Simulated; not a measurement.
`CN[SiH](N)O` + HBr → `CN[SiH](O)Br` + NH₃  (ligand exchange at the Si–N bond)

Calculated with an electronic-structure code (gas phase, PBE0-D4/def2-TZVP geometries, no zero-point term in ΔE). CCSD(T)/CBS is the MP2 limit (def2-TZVPP, def2-QZVPP) plus CCSD(T) − MP2 in def2-TZVPP, frozen cores. This one scheme is used for every species. DFT in def2-TZVPP. B3LYP here is the variant with VWN-RPA as its local correlation; programs differ in this. For Br outer-core shells are correlated without core-valence functions, which leaves a few kJ/mol of doubt a bond. Scalar relativity is left out up to krypton. One conformer a species, not always the lowest.

`CN[SiH](N)O`:

Cartesian coordinates in Å:
```
C 0.185 -1.402 -1.300
N -0.406 -0.939 -0.067
Si 0.059 0.423 0.834
N 0.314 1.717 -0.244
O -1.168 0.533 1.933
H 0.855 -2.259 -1.160
H 0.771 -0.595 -1.744
H -0.580 -1.688 -2.030
H -1.007 -1.607 0.388
H 1.340 0.362 1.600
H 0.989 2.435 -0.048
H -0.386 2.018 -0.903
H -0.966 1.002 2.743
```

HBr:

Cartesian coordinates in Å:
```
Br 0.001 0.484 0.519
H -0.001 -0.484 -0.519
```

`CN[SiH](O)Br`:

Z-matrix (Å, degrees):
```
C
N 1 1.451
H 1 1.093 2 110.8
H 1 1.095 2 112.8 3 121.9
H 1 1.092 2 109.5 3 -118.4
Si 2 1.697 1 124.3 3 148.5
H 2 1.009 1 113.7 3 -59.1
Br 6 2.226 2 114.2 1 56.9
O 6 1.637 2 111.2 1 -58.7
H 6 1.478 2 106.9 1 175.9
H 9 0.960 6 115.4 2 -48.2
```

NH₃:

```xyz
4

N     0.236   -0.128   -0.085
H    -0.462   -0.793    0.224
H     0.408    0.503    0.688
H    -0.182    0.418   -0.828
```

| level | ΔE (kcal/mol) | difference from CCSD(T)/CBS |
| --- | --- | --- |
| r2SCAN-D4 | -9.5 | 0.1 |
| PBE0-D4 | -9.9 | -0.3 |
| ωB97X-V | -8.9 | 0.7 |
| ωB97M-V | -8.9 | 0.7 |
| PBE | -9.8 | -0.2 |
| r2SCAN | -9.5 | 0.1 |
| PBE0 | -9.6 | 0.0 |
| B3LYP | -8.2 | 1.4 |
| HF/def2-TZVPP | -8.5 | 1.1 |
| MP2/def2-TZVPP | -9.6 | 0.0 |
| SCS-MP2/def2-TZVPP | -8.9 | 0.7 |
| CCSD/def2-TZVPP | -8.1 | 1.5 |
| CCSD(T)/def2-TZVPP | -8.4 | 1.2 |
| HF/CBS(def2) | -8.2 | 1.4 |
| MP2/CBS(def2) | -10.8 | -1.2 |
| CCSD/CBS(def2) | -9.3 | 0.3 |
| CCSD(T)/CBS | -9.6 | 0 |

Largest T1 diagnostic among the species: 0.010.

CCSD(T)/CBS has its own doubt, a few kJ/mol and more with outer-core shells, so smaller differences from it don't rank the levels.

Wall times of runs on species here (2 to 13 atoms): B97M-V/def2-TZVPP single point (2 runs), 1.2 to 1.4 s each on 2 threads; r2SCAN-D4/def2-TZVPP single point (4 runs), 1.1 to 8.5 s each on 2 to 4 threads; wB97M-V/def2-TZVPP single point (4 runs), 1.5 to 21 s each on 2 to 4 threads; MP2/def2-QZVPP single point (2 runs), 5 to 30 s each on 2 to 4 threads, plus one NVIDIA H100 GPU for one of the runs. They ran on AMD EPYC 7R13 or Arm Neoverse V1. The hosts and some GPUs were shared, so the times are rough. The program was a development build.
